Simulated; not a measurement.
A short molecular-dynamics run on Be(CN)2 (BeC₂N₂).

```yaml
crystal:
  periodic: [false, false, false]
  atoms:
    - {symbol: Be, position_ang: [0.006051, 0.006271, -0.000061]}
    - {symbol: C, position_ang: [0.009458, 0.011732, 1.643393]}
    - {symbol: N, position_ang: [0.004433, 0.014023, 2.797667]}
    - {symbol: C, position_ang: [-0.004261, -0.008568, -1.643437]}
    - {symbol: N, position_ang: [-0.015682, -0.023457, -2.797572]}
basis:
  gaussian: {orbitals: def2-SVP}
hamiltonian: {xc: {name: r2SCAN}, dispersion: d4}
md: {timestep: 1 fs, n_steps: 15, ensemble: nvt_langevin, temperature: 700, initial_velocities: maxwell_boltzmann, friction: 0.01, seed: 103}
scf: {omitted_lower_state_checks: [starts]}
```

```sh
$ dft run in.yaml --threads 4 --pin off --events-out ev --progress --plain --max-ram 3916MiB
```

```json
{"step": "0", "time (fs)": "0.0", "potential energy (eV)": "-5447.0033", "kinetic (eV)": "0.3619", "T (K)": "560"}
{"step": "1", "time (fs)": "1.0", "potential energy (eV)": "-5447.0094", "kinetic (eV)": "0.3061", "T (K)": "474"}
{"step": "2", "time (fs)": "2.0", "potential energy (eV)": "-5447.0031", "kinetic (eV)": "0.3014", "T (K)": "466"}
{"step": "3", "time (fs)": "3.0", "potential energy (eV)": "-5446.9835", "kinetic (eV)": "0.2795", "T (K)": "433"}
{"step": "4", "time (fs)": "4.0", "potential energy (eV)": "-5446.9563", "kinetic (eV)": "0.2380", "T (K)": "368"}
{"step": "5", "time (fs)": "5.0", "potential energy (eV)": "-5446.9349", "kinetic (eV)": "0.2383", "T (K)": "369"}
{"step": "6", "time (fs)": "6.0", "potential energy (eV)": "-5446.9321", "kinetic (eV)": "0.2073", "T (K)": "321"}
{"step": "7", "time (fs)": "7.0", "potential energy (eV)": "-5446.9481", "kinetic (eV)": "0.2330", "T (K)": "360"}
{"step": "8", "time (fs)": "8.0", "potential energy (eV)": "-5446.9700", "kinetic (eV)": "0.2800", "T (K)": "433"}
{"step": "9", "time (fs)": "9.0", "potential energy (eV)": "-5446.9851", "kinetic (eV)": "0.3012", "T (K)": "466"}
{"step": "10", "time (fs)": "10.0", "potential energy (eV)": "-5446.9850", "kinetic (eV)": "0.3088", "T (K)": "478"}
{"step": "11", "time (fs)": "11.0", "potential energy (eV)": "-5446.9632", "kinetic (eV)": "0.3124", "T (K)": "483"}
{"step": "12", "time (fs)": "12.0", "potential energy (eV)": "-5446.9294", "kinetic (eV)": "0.2680", "T (K)": "415"}
{"step": "13", "time (fs)": "13.0", "potential energy (eV)": "-5446.9052", "kinetic (eV)": "0.2733", "T (K)": "423"}
{"step": "14", "time (fs)": "14.0", "potential energy (eV)": "-5446.9104", "kinetic (eV)": "0.3035", "T (K)": "470"}
{"step": "15", "time (fs)": "15.0", "potential energy (eV)": "-5446.9403", "kinetic (eV)": "0.2995", "T (K)": "463"}
```

Velocities are drawn at the set temperature; a run this short doesn't reach equilibrium. Under Langevin dynamics the printed temperature counts 3N degrees of freedom, so it starts below the set value.

Frames (Å, forces in eV/Å):

```xyz
5
time=0.0 fs
Be    0.006    0.006    0.000    0.001   -0.006    0.000
C     0.009    0.012    1.643    0.000    0.001   -1.416
N     0.004    0.014    2.798   -0.001    0.004    1.563
C    -0.004   -0.009   -1.643    0.012    0.018    1.416
N    -0.016   -0.023   -2.798   -0.012   -0.017   -1.563
5
time=1.0 fs
Be   -0.002    0.002    0.005   -0.014   -0.007   -0.104
C     0.000    0.012    1.643    0.002   -0.005   -1.497
N     0.009    0.010    2.796    0.006    0.005    1.747
C    -0.006   -0.013   -1.639    0.009    0.017    0.044
N    -0.004   -0.015   -2.804   -0.004   -0.009   -0.190
5
time=2.0 fs
Be   -0.008   -0.002    0.009   -0.026   -0.005   -0.206
C    -0.008    0.013    1.642    0.006   -0.014   -1.213
N     0.014    0.005    2.796    0.010    0.006    1.579
C    -0.007   -0.018   -1.634    0.033    0.044   -1.354
N     0.006   -0.007   -2.811   -0.023   -0.031    1.194
5
time=3.0 fs
Be   -0.015   -0.008    0.013   -0.033   -0.002   -0.340
C    -0.014    0.013    1.640    0.019   -0.028   -0.590
N     0.019    0.001    2.797    0.002    0.014    1.087
C    -0.008   -0.023   -1.630    0.075    0.096   -2.602
N     0.016    0.002   -2.818   -0.063   -0.080    2.445
5
time=4.0 fs
Be   -0.021   -0.014    0.017   -0.036    0.006   -0.501
C    -0.019    0.014    1.637    0.046   -0.052    0.256
N     0.024   -0.004    2.800   -0.022    0.029    0.377
C    -0.009   -0.026   -1.627    0.125    0.155   -3.503
N     0.025    0.011   -2.824   -0.113   -0.138    3.371
5
time=5.0 fs
Be   -0.029   -0.020    0.020   -0.035    0.018   -0.666
C    -0.024    0.015    1.635    0.085   -0.086    1.129
N     0.030   -0.010    2.804   -0.059    0.053   -0.381
C    -0.010   -0.028   -1.626    0.167    0.206   -3.894
N     0.033    0.019   -2.828   -0.157   -0.192    3.813
5
time=6.0 fs
Be   -0.037   -0.027    0.021   -0.032    0.034   -0.771
C    -0.029    0.016    1.634    0.127   -0.123    1.777
N     0.035   -0.013    2.808   -0.101    0.080   -0.987
C    -0.012   -0.030   -1.628    0.188    0.236   -3.734
N     0.040    0.029   -2.828   -0.182   -0.227    3.714
5
time=7.0 fs
Be   -0.045   -0.034    0.021   -0.027    0.048   -0.849
C    -0.034    0.017    1.635    0.166   -0.158    2.152
N     0.041   -0.017    2.811   -0.139    0.104   -1.369
C    -0.012   -0.032   -1.633    0.175    0.238   -3.024
N     0.046    0.038   -2.824   -0.176   -0.233    3.091
5
time=8.0 fs
Be   -0.053   -0.041    0.022   -0.020    0.061   -0.971
C    -0.039    0.019    1.635    0.200   -0.192    2.380
N     0.046   -0.021    2.813   -0.173    0.128   -1.612
C    -0.013   -0.034   -1.639    0.127    0.201   -1.752
N     0.051    0.048   -2.819   -0.134   -0.197    1.955
5
time=9.0 fs
Be   -0.061   -0.048    0.022   -0.013    0.083   -1.054
C    -0.044    0.021    1.638    0.209   -0.225    2.213
N     0.050   -0.025    2.814   -0.182    0.144   -1.508
C    -0.015   -0.035   -1.646    0.041    0.099   -0.077
N     0.056    0.060   -2.811   -0.055   -0.102    0.425
5
time=10.0 fs
Be   -0.069   -0.055    0.021   -0.006    0.117   -1.009
C    -0.049    0.024    1.643    0.167   -0.241    1.385
N     0.054   -0.029    2.812   -0.141    0.137   -0.834
C    -0.017   -0.034   -1.653   -0.075   -0.056    1.728
N     0.061    0.071   -2.803    0.054    0.043   -1.269
5
time=11.0 fs
Be   -0.078   -0.062    0.018    0.000    0.155   -0.821
C    -0.055    0.027    1.651    0.078   -0.234    0.094
N     0.058   -0.032    2.809   -0.053    0.102    0.225
C    -0.020   -0.033   -1.658   -0.200   -0.231    3.323
N     0.064    0.082   -2.794    0.175    0.208   -2.821
5
time=12.0 fs
Be   -0.085   -0.071    0.014    0.002    0.198   -0.540
C    -0.061    0.029    1.658   -0.041   -0.213   -1.321
N     0.061   -0.035    2.806    0.065    0.049    1.396
C    -0.022   -0.032   -1.660   -0.298   -0.382    4.334
N     0.067    0.093   -2.787    0.271    0.348   -3.869
5
time=13.0 fs
Be   -0.093   -0.079    0.010    0.004    0.243   -0.211
C    -0.067    0.030    1.665   -0.165   -0.191   -2.571
N     0.065   -0.039    2.804    0.188   -0.006    2.426
C    -0.024   -0.030   -1.657   -0.334   -0.454    4.459
N     0.070    0.104   -2.781    0.307    0.407   -4.103
5
time=14.0 fs
Be   -0.101   -0.088    0.007   -0.002    0.282    0.143
C    -0.075    0.031    1.670   -0.231   -0.196   -3.157
N     0.068   -0.043    2.804    0.256   -0.032    2.843
C    -0.026   -0.028   -1.651   -0.286   -0.411    3.594
N     0.072    0.116   -2.778    0.263    0.356   -3.422
5
time=15.0 fs
Be   -0.107   -0.095    0.004   -0.015    0.308    0.469
C    -0.083    0.032    1.672   -0.194   -0.243   -2.864
N     0.072   -0.046    2.806    0.224   -0.009    2.458
C    -0.027   -0.026   -1.641   -0.160   -0.247    1.920
N     0.074    0.128   -2.777    0.144    0.191   -1.983
```

Hardware: 4 threads of Arm Neoverse V1 on a shared host. Wall time 11 s.
